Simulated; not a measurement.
Consider the redistribution: `[SiH3][SiH2][InH2]` + `BC(=C)O` → `BC(=C)[SiH2][SiH3]` + `[OH][InH2]`.

Program: an electronic-structure code. Geometries: PBE0-D4/def2-TZVP. ΔE: electronic, gas phase. CCSD(T)/CBS adds triple-zeta CCSD(T) − MP2 to the extrapolated MP2 energy (def2 sets, frozen cores). DFT in def2-TZVPP. def2 core potentials past Kr. For In outer-core shells are correlated without core-valence functions, which leaves a few kJ/mol of doubt a bond. Each species was taken in one conformer, which may not be the lowest.

`[SiH3][SiH2][InH2]`:

Cartesian coordinates in Å:
```
Si -1.064 0.819 -1.230
Si 0.927 0.389 -0.079
In 0.552 -1.442 1.687
H -0.899 1.883 -2.257
H -2.119 1.247 -0.270
H -1.535 -0.421 -1.908
H 1.964 -0.005 -1.075
H 1.372 1.663 0.556
H 0.905 -3.097 1.341
H -0.102 -1.036 3.235
```

`BC(=C)O`:

Z-matrix (Å, degrees):
```
B
C 1 1.534
H 1 1.193 2 119.6
H 1 1.201 2 120.3 3 -180.0
C 2 1.344 1 120.0 3 0.0
O 2 1.365 1 121.4 3 -180.0
H 5 1.085 2 122.1 1 180.0
H 5 1.080 2 119.3 1 -0.0
H 6 0.960 2 108.4 1 0.0
```

`BC(=C)[SiH2][SiH3]`:

```xyz
14

B     0.428   -1.652    1.122
C    -0.557   -0.915    0.192
C    -1.872   -1.062    0.430
Si    0.055    0.194   -1.186
Si    1.143    2.065   -0.292
H    -0.006   -2.385    1.967
H     1.614   -1.511    1.026
H    -2.226   -1.693    1.243
H    -2.643   -0.569   -0.160
H    -1.091    0.640   -2.031
H     1.013   -0.552   -2.049
H     0.181    2.885    0.496
H     2.245    1.639    0.612
H     1.716    2.916   -1.371
```

`[OH][InH2]`:

```xyz
5

O    -0.217    1.112   -0.819
In    0.316   -0.384    0.383
H    -1.116    1.037   -1.145
H    -0.901   -1.563    0.647
H     1.919   -0.201    0.933
```

```json
{"level": "PBE0", "ΔE (kJ/mol)": "-32.3"}
{"level": "MP2/def2-QZVPP", "ΔE (kJ/mol)": "-70.4"}
{"level": "HF/CBS(def2)", "ΔE (kJ/mol)": "-56.8"}
{"level": "CCSD/CBS(def2)", "ΔE (kJ/mol)": "-61.0"}
```

Problem. What does CCSD(T)/CBS give? (Estimate.)

Solution. Computed: -61.6 kJ/mol. The listed levels differ from it by 29.3, -8.8, 4.8, 0.6 kJ/mol.

Largest T1 diagnostic among the species: 0.017.

The D4 term adds −5.4 kJ/mol with B3LYP and −3.2 kJ/mol with PBE0; it sums over pairs of atoms, weighted by their polarisabilities, and B3LYP, whose exchange is more repulsive, gets the larger term.

B3LYP here is the variant with VWN-RPA as its local correlation; programs differ in this.

CCSD(T)/CBS has its own doubt, a few kJ/mol and more with outer-core shells, so smaller differences from it don't rank the levels.

Wall times of runs on species here (5 to 14 atoms): PBE0-D4/def2-TZVPP single point (4 runs), 0.96 to 15 s each on 2 to 4 threads; CCSD(T)/def2-QZVPP single point, 5 s on one NVIDIA H100 GPU, with 2 threads; MP2/def2-QZVPP single point (3 runs), 26 to 74 s each on 2 to 4 threads; PBE0-D4/def2-TZVP relaxation (4 runs), 7.5 to 92 s each on 2 to 4 threads; CCSD(T)/def2-TZVPP single point (4 runs), 9 s to 17 min each on 2 to 4 threads; PBE0-D4/def2-TZVP vibrational analysis (3 runs), 24 s to 6.5 min each on 2 threads. They ran on various AMD EPYC, Arm Neoverse and Intel Xeon processors. The hosts and some GPUs were shared, so the times are rough. The program was a development build.
